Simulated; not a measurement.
`[CH3][Al]([CH3])[OH]` + `O=C/C=C\O` → `[CH3][Al-]1([OH])[O]C=CC=[O+]1` + CH₄  (ligand exchange at the Al–C bond)

Calculated with an electronic-structure code (gas phase, PBE0-D4/def2-TZVP geometries, no zero-point term in ΔE). CBS: MP2 limit from def2 TZ/QZ plus the TZ coupled-cluster correction, frozen cores. This one scheme is used for every species. Functionals use def2-TZVPP. B3LYP here is the variant with VWN-RPA as its local correlation; programs differ in this. HSE06 is defined as in plane-wave codes. One conformer a species, not always the lowest.

(1) Is it downhill or uphill in electronic energy at CCSD(T)/CBS, and by how much? (Best estimate.)

(2) What do these levels give: PBE-D4, BLYP-D4, HSE06-D4, BHLYP-D4, CAM-B3LYP-D4, ωB97M-V, BLYP, B3LYP, r2SCANh, CCSD(T)/def2-TZVPP, MP2/CBS(def2), CCSD/CBS(def2)? (An estimate is asked.)

Largest T1 diagnostic among the species: 0.018.

Results:

(1) The program gave: Downhill: ΔE = -261.5 kJ/mol.

(2) The calculation gave: PBE-D4 -239.4, BLYP-D4 -255.0, HSE06-D4 -253.4, BHLYP-D4 -283.8, CAM-B3LYP-D4 -267.9, ωB97M-V -259.9, BLYP -240.5, B3LYP -254.3, r2SCANh -264.3, CCSD(T)/def2-TZVPP -261.6, MP2/CBS(def2) -260.9, CCSD/CBS(def2) -265.8 kJ/mol.

From BLYP to BHLYP (50 % exact exchange), in def2-TZVPP and without D4, ΔE moves by −33.4 kJ/mol. At CCSD(T), def2-SVP lies −10.6 kJ/mol from the extrapolated value and def2-TZVPP −0.0 kJ/mol.

Wall times of runs on species here (5 to 15 atoms): BLYP-D4/def2-TZVPP single point (4 runs), 0.25 to 10 s each on 2 threads, plus one NVIDIA H100 GPU for one of the runs; PBE0-D4/def2-TZVP vibrational analysis (4 runs), 1.7 s to 4.7 min each on 2 threads, plus one NVIDIA H100 GPU for one of the runs. The processor was AMD EPYC 7R13 (where recorded). Some hosts and some GPUs were shared, so the times are rough. The program was a development build.
